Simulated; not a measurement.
Computed with an electronic-structure code on PBE0-D4/def2-TZVP structures; ΔE is electronic, products minus reactants. CBS: MP2 limit from def2 TZ/QZ plus the TZ coupled-cluster correction, frozen cores. DFT in def2-TZVPP. B3LYP here is the variant with VWN-RPA as its local correlation; programs differ in this. Each species was taken in one conformer, which may not be the lowest.

Reaction (substitution at a C–C bond): `C[CH2][AlH][CH3]` + `C=N[SiH2]N` → `C=N[SiH2]NC` + `[CH3][AlH][CH3]`

Problem. Is it downhill or uphill in electronic energy at CCSD(T)/CBS, and by how much? (Best estimate.)

Solution. The calculation gave: Uphill: ΔE = +22.4 kJ/mol.

Problem. What do these levels give: PBE0-D4, B3LYP-D4, ωB97X-V, ωB97M-V, PBE, r2SCAN, PBE0, B3LYP, MP2/def2-QZVPP, SCS-MP2/def2-QZVPP, HF/CBS(def2), MP2/CBS(def2)? (An estimate is asked.)

Solution. Computed: PBE0-D4 20.4, B3LYP-D4 18.0, ωB97X-V 19.4, ωB97M-V 20.8, PBE 20.0, r2SCAN 20.7, PBE0 20.8, B3LYP 18.6, MP2/def2-QZVPP 23.5, SCS-MP2/def2-QZVPP 21.9, HF/CBS(def2) 17.9, MP2/CBS(def2) 24.1 kJ/mol.

Largest T1 diagnostic among the species: 0.012.

In def2-TZVPP, CCSD(T) changes the Hartree–Fock value by +3.1 kJ/mol (the triples alone add +0.0 kJ/mol) and MP2 changes it by +4.8 kJ/mol.

Wall-clock times of runs on species here (10 to 13 atoms): PBE0-D4/def2-TZVPP single point (4 runs), 2 to 2.6 s each; PBE0-D4/def2-TZVP vibrational analysis (3 runs), 90 s to 2.3 min each. They ran on 2 to 4 threads of various Arm Neoverse and Intel Xeon processors (where recorded). Some hosts were shared, so the times are rough. The program was a development build.
